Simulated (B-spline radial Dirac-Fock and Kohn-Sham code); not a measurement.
## What relativity does to the binding energies of No⁸⁰⁺

System: No⁸⁰⁺, 1s2 2s2 2p6 3s2 3p6 3d4.

Both columns are ΔSCF binding energies of the configuration average from a radial atomic solver: non-relativistic Hartree-Fock with a point nucleus, and Dirac-Fock with a finite nucleus and the Coulomb interaction alone, averaged over the two j levels with weights 2j+1.

```tsv
shell	Hartree-Fock (eV)	Dirac-Fock (eV)	shift (eV)	shift (%)
1s	131812.6	157226.6	+25413.97	+19.28
2s	28754.7	36140.5	+7385.85	+25.69
2p	28133.0	30849.6	+2716.58	+9.66
3s	11581.7	13788.8	+2207.11	+19.06
3p	11300.4	12261.1	+960.70	+8.50
3d	10882.3	11019.1	+136.86	+1.26
```

Relativity binds 1s, 2s, 2p, 3s, 3p, 3d more strongly, among those listed most of all 2s in relative terms.

Values without a named source are computed, but for edge energies of neutral atoms, which are taken from tables.
